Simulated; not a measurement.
La2+, 55 electrons, occupied as [Kr] 4d10 5s2 5p5.5 5d1.5 (fractional occupations, a model configuration).

Method: scalar-relativistic Kohn-Sham, MS2 meta-GGA, spin-polarised, spherical densities, finite nucleus; open shells are filled with parallel spins first (spin-orbit coupling, left out, can overturn this in heavy ions); meta-GGA in the generalised Kohn-Sham scheme; Fermi nuclear charge, rms radius 4.855 fm; computed with a radial shooting solver on a logarithmic mesh with Libxc functionals.

Energy parts (hartree):
| part | energy |
|---|---|
| total | -8491.7730 |
| kinetic | 8982.1416 |
| electron-nucleus | -20521.9173 |
| Hartree | 3250.3671 |
| exchange-correlation | -202.3644 |

Orbitals (lengths in bohr, moments of r in powers of bohr; r(max) is where P^2 peaks):
orbital  occ.  eigenvalue (hartree)      <r^4>   r(max)   <1/r>
1s up       1             -1425.874  1.916e-06  0.01607   62.03
1s down     1             -1425.873  1.916e-06  0.01607   62.03
2s up       1             -227.6894  0.0003179  0.09083   14.29
2s down     1             -227.6876  0.0003179  0.09083   14.29
2p up       3             -203.9264  0.0002328  0.07317   13.55
2p down     3             -203.9243  0.0002328  0.07317   13.55
3s up       1             -49.30433    0.01297   0.2598   5.183
3s down     1             -49.30363    0.01297   0.2598   5.183
3p up       3             -41.67106    0.01362   0.2545   4.904
3p down     3             -41.66956    0.01362   0.2546   4.904
3d up       5             -30.76807    0.01148   0.2104   4.644
3d down     5             -30.76527    0.01148   0.2104   4.644
4s up       1             -10.44996     0.3355   0.6086   2.145
4s down     1             -10.44482     0.3356   0.6087   2.144
4p up       3              -7.95725     0.4415   0.6353   1.981
4p down     3              -7.95247     0.4411   0.6355   1.981
4d up       5              -4.35577     0.7585   0.6710   1.724
4d down     5              -4.34954     0.7536   0.6712   1.725
4f up       0              -0.64887      8.197   0.7419   1.147
4f down     0              -0.62523      7.097   0.7386   1.171
5s up       1              -1.95998      10.87    1.416  0.8372
5s down     1              -1.92321      10.69    1.410  0.8426
5p up       3              -1.34737      19.16    1.588  0.7253
5p down   2.5              -1.30032      18.74    1.577  0.7323
5d up     1.5              -0.57563      87.31    2.092  0.5102
5d down     0              -0.51100      94.39    2.049  0.5094
6s up       0              -0.50381      346.2    3.421  0.3385
6p up       0              -0.37201      696.2    4.080  0.2815

The highest occupied level is 5d up at -15.664 eV. The configuration is held as typed, so some empty levels lie below it. Spin moment in Bohr magnetons: 2. The spin density at the nucleus is -1.969 e/bohr^3 (1s -0.129, 2s -0.231, 3s 0.119, 4s 0.920, 5s -2.648). Summed over all electrons, <r^2> = 48.68 bohr^2, which gives a Langevin (diamagnetic) susceptibility term of -38.6 x 10^-6 cm^3/mol. The density falls to 0.001 e/bohr^3 at r = 4.00 bohr. The electron density at the nucleus is 3.647e+05 e/bohr^3 (large components only).

Run time: the calculation behind this took 0.22 s on one thread (processor not recorded).
